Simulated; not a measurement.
Consider the cleavage of the B–Al bond: `C[B]([GeH3])[AlH][F]` + H–F → `C[B](F)[GeH3]` + `[F][AlH2]`.

Isolated molecules relaxed with PBE0-D4/def2-TZVP; ΔE leaves out vibrations. CCSD(T)/CBS adds triple-zeta CCSD(T) − MP2 to the extrapolated MP2 energy (def2 sets, frozen cores). This one scheme is used for every species. Functionals use def2-TZVPP. For Ge outer-core shells are correlated without core-valence functions, which leaves a few kJ/mol of doubt a bond. Scalar relativity is left out up to krypton. One conformer a species, not always the lowest.

| level | ΔE (kJ/mol) |
| --- | --- |
| r2SCANh-D4 | -175.2 |
| r2SCAN0-D4 | -174.5 |

**Question.** What does CCSD(T)/CBS give? (An estimate is asked.)

**Answer.** The program gave: -165.1 kJ/mol. The listed levels differ from it by -10.1, -9.4 kJ/mol.

Largest T1 diagnostic among the species: 0.013.

At CCSD(T), def2-SVP lies −24.5 kJ/mol from the extrapolated value and def2-TZVPP −5.0 kJ/mol. From BLYP to BHLYP (50 % exact exchange), in def2-TZVPP and without D4, ΔE moves by −4.9 kJ/mol.

CCSD(T)/CBS has its own doubt, a few kJ/mol and more with outer-core shells, so smaller differences from it don't rank the levels.

Wall times of runs on species here (2 to 12 atoms): PBE0-D4/def2-TZVPP single point (4 runs), 0.15 to 6 s each; PBE0-D4/def2-TZVP vibrational analysis (4 runs), 1.2 s to 4.2 min each. They ran on 2 to 4 threads of various AMD EPYC and Arm Neoverse processors (where recorded). Some hosts were shared, and the program was a development build.
